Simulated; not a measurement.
Tl50+, 31 electrons, occupied as [Ar] 3d10 4s2 5s1 (not the ground configuration).

Calculated with a radial shooting solver on a logarithmic mesh with Libxc functionals: Dirac Kohn-Sham, PBE, spin-unpolarised, spherical densities, point nucleus.

Energy parts (eV):
total: -500643.25
kinetic: 587639.52
electron-nucleus: -1171969.51
Hartree: 91193.30
exchange-correlation: -7506.57

Orbitals (lengths in bohr, moments of r in powers of bohr; r(max) is where P^2 peaks):
| orbital | occ. | eigenvalue (eV) | <r^2> | <r> | <1/r> | r(max) | small-component weight |
|---|---|---|---|---|---|---|---|
| 1s1/2 | 2 | -88250.52 | 0.0003685 | 0.01631 | 99.56 | 0.01002 | 9.53e-02 |
| 2s1/2 | 2 | -17919.55 | 0.005522 | 0.06791 | 24.61 | 0.05828 | 2.20e-02 |
| 2p1/2 | 2 | -17320.20 | 0.003892 | 0.05577 | 24.54 | 0.04274 | 2.21e-02 |
| 2p3/2 | 4 | -15244.95 | 0.005065 | 0.06451 | 19.73 | 0.05032 | 1.95e-02 |
| 3s1/2 | 2 | -6203.998 | 0.03462 | 0.1738 | 9.202 | 0.1626 | 7.66e-03 |
| 3p1/2 | 2 | -5941.357 | 0.03135 | 0.1640 | 9.107 | 0.1514 | 7.59e-03 |
| 3p3/2 | 4 | -5459.680 | 0.03706 | 0.1789 | 7.857 | 0.1662 | 6.88e-03 |
| 3d3/2 | 4 | -5040.288 | 0.02800 | 0.1549 | 7.738 | 0.1287 | 6.73e-03 |
| 3d5/2 | 6 | -4935.713 | 0.02952 | 0.1594 | 7.457 | 0.1327 | 6.54e-03 |
| 4s1/2 | 2 | -3030.794 | 0.1335 | 0.3443 | 4.496 | 0.3419 | 3.48e-03 |
| 5s1/2 | 1 | -1796.463 | 0.3708 | 0.5754 | 2.658 | 0.5987 | 1.98e-03 |

The highest occupied level is 5s1/2 at -1796.5 eV. Summed over all electrons, <r^2> = 1.247 bohr^2, which gives a Langevin (diamagnetic) susceptibility term of -0.988 x 10^-6 cm^3/mol.

The run behind this took 0.07 s of wall time on one thread (processor not recorded).
